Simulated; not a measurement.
# Energy profile

The step: C₂H₇BS ([CH3][CH2][BH][SH]) → BHS ([BH][S]) + C₂H₆ (CC); bonds formed: C2–H5; bonds broken: B1–C2, S4–H5 (atoms numbered as in the saddle structure below).

B1  (-0.418, 0.171, 1.368)
C2  (0.639, -0.021, -0.039)
C3  (-0.263, -0.410, -1.197)
S4  (-0.524, 1.726, 2.085)
H5  (0.351, 1.052, 0.720)
H6  (-0.917, -0.896, 1.557)
H7  (1.245, -0.839, 0.359)
H8  (1.368, 0.738, -0.368)
H9  (-0.947, -1.211, -0.913)
H10  (-0.863, 0.442, -1.523)
H11  (0.328, -0.753, -2.050)
(Å)

Electronic energies by CCSD(T) at an estimated basis limit (MP2 extrapolated from triple and quadruple zeta, plus CCSD(T) − MP2 in triple zeta), on PBE0-D4/def2-TZVP structures; C2H7BS, closed shell; no counterpoise correction. Program: an electronic-structure code. Basis: def2-TZVPP and def2-QZVPP. Cores are frozen in the correlated methods. Extrapolation: Hartree–Fock as exp(−7.88 √X), correlation as X^−2.97.

**Question.** Give the profile in kJ/mol, counted from the start structure. (An estimate is asked for; the value comes from the calculation.)

**Answer.** Computed:
```tsv
point	kJ/mol
start structure	0.0
saddle	222.9
end structure	45.6
separated: BHS (linked as [BH][S]; B1, S4, H6; singlet) + C2H6 (linked as [CH3][CH3]; C2, C3, H5, H7, H8, H9, H10, H11; singlet)	50.2
```

T1 diagnostic: at most 0.020.

For scale, one of the runs: CCSD(T)/def2-TZVPP, 233 basis functions, launched by `dft run in.yaml --threads 4 --pin off --events-out ev --progress --plain --max-ram 9574MiB`. Time: 85 s of wall clock on 4 CPU threads of an Arm Neoverse V1; the host was shared. Peak host memory: 4.1 GiB.
